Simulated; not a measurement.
Problem. All-electron atom: Ra4+ in [Hg] 6p4. Method: scalar-relativistic Kohn-Sham, PBE, spin-unpolarised, spherical densities, finite nucleus; Fermi nuclear charge, rms radius 5.7211 fm; computed with a radial shooting solver on a logarithmic mesh with Libxc functionals. Some entries of the table are withheld. Estimate them.

| orbital | occ. | eigenvalue (eV) | <r^2> (bohr^2) |
|---|---|---|---|
| 1s | 2 | -104158.3 | 0.0002963 |
| 2s | 2 | (1) | 0.004453 |
| 2p | 6 | -16171.91 | 0.003896 |
| 3s | 2 | -4785.250 | (2) |
| 3p | 6 | -3940.996 | 0.03012 |
| 3d | 10 | (3) | 0.02502 |
| 4s | 2 | (4) | (5) |
| 4p | 6 | -926.0266 | (6) |
| 4d | 10 | -630.1002 | 0.1699 |
| 4f | 14 | -310.2726 | 0.1771 |
| 5s | 2 | -279.6075 | 0.5980 |
| 5p | 6 | -196.9904 | 0.7632 |
| 5d | 10 | -106.3091 | 1.115 |
| 6s | 2 | -70.0219 | 2.928 |
| 6p | 4 | -49.9399 | 4.182 |

Solution. 
(1) 2s eigenvalue (eV): -19175.28
(2) 3s <r^2> (bohr^2): 0.02853
(3) 3d eigenvalue (eV): -3155.767
(4) 4s eigenvalue (eV): -1202.432
(5) 4s <r^2> (bohr^2): 0.1334
(6) 4p <r^2> (bohr^2): 0.1543

Time and hardware: the run behind this took 0.34 s on one thread (processor not recorded).
